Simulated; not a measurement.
Dispersion coefficients C6 (hartree bohr^6) between ground-configuration atoms and ions, from the Casimir-Polder integral (3/pi) of alpha_A(iw) alpha_B(iw). All-electron calculation, scalar-relativistic Kohn-Sham, exchange-only LDA, spin-polarised, spherical densities, finite nucleus; open shells are filled with parallel spins first (spin-orbit coupling, left out, can overturn this in heavy ions); Fermi nuclear charge, rms radius of each element as measured or else 0.836 A^(1/3) + 0.57 fm. Program: a radial shooting solver on a logarithmic mesh with Libxc functionals. Response by self-consistent Sternheimer equations with the Hartree and adiabatic exchange-only LDA kernel, the relativistic mass of each level held fixed and spin-orbit coupling left out. For heavy and open-shell atoms this level of theory can miss by tens of per cent.

C6,Rf+,Ta2+,C+,Es+,Tc+
Rf+,489.0,,,,
Ta2+,208.3,93.26,,,
C+,85.45,37.67,15.54,,
Es+,468.1,197.3,80.38,453.1,
Tc+,353.1,150.4,61.78,338.2,255.2

Static polarisabilities (bohr^3): Rf+ ([Rn] 5f14 6d1 7s2) 46.49, Ta2+ ([Xe] 4f14 5d3) 16.24, C+ ([He] 2s2 2p1) 6.375, Es+ ([Rn] 5f11 7s1) 51.20, Tc+ ([Kr] 4d5 5s1) 33.89. The combination rule 2 Ca Cb / ((alpha_b/alpha_a) Ca + (alpha_a/alpha_b) Cb) gives 337.4 for Es+-Tc+, against 338.2 from the integral.

Cost: 5 timed runs behind this took 0.49 to 11 s of wall time each (median 3.3 s), on one thread (processor not recorded).
